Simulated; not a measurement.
# A geometry optimisation of CH3F3Zr with PBE0-D4/def2-SVP

The starting geometry of this gas-phase singlet was optimised with GFN2-xTB.

```xyz
8

C     0.8354   -0.0816   -1.2198
F     1.2001   -0.7736    0.0700
F     2.0310    0.1867   -1.7089
F     0.4967    1.2218   -0.5511
Zr   -0.7937   -0.0887    0.6195
H    -0.2966    0.5938    2.2770
H    -1.2710   -1.8594    0.6618
H    -2.2020    0.8010   -0.1485
```

Task: Predict what becomes of its bonds when it is optimised with PBE0-D4/def2-SVP.

Result: It rearranges, giving a structure with F4 bridging Zr5 and C1, given below by its coordinates. Distances that change by over a tenth: F2–Zr5 (2.18 → 1.89 Å). Contacts that open: C1–F2 (1.51 → 3.51 Å), Zr5–H8 (1.83 → 3.06 Å). Contacts that close: C1–H8 (3.34 → 1.10 Å).

The energy falls by 3.93 eV over 48 steps:

```tsv
step	E − E(last) (eV)
1	3.926
6	3.184
11	2.903
17	2.630
22	2.163
27	0.543
32	0.204
38	0.003
43	0.001
48	0.000
```

Final geometry (Å):

```xyz
8

C    -0.1076    0.4363   -1.1355
F     1.5800   -1.4085    1.3247
F     0.7742    0.0725   -2.0595
F     0.6433    1.3455   -0.1862
Zr    0.0071   -0.4401    0.9138
H    -0.7499    0.5460    2.2957
H    -1.2872   -1.6614    0.4253
H    -0.8598    1.1096   -1.5783
```

Frequencies at the end are all real (lowest 55 cm⁻¹). Atoms past krypton carry core potentials, without spin–orbit terms. Run with an electronic-structure code, 120 s on 2 threads of Arm Neoverse V1 (shared host).
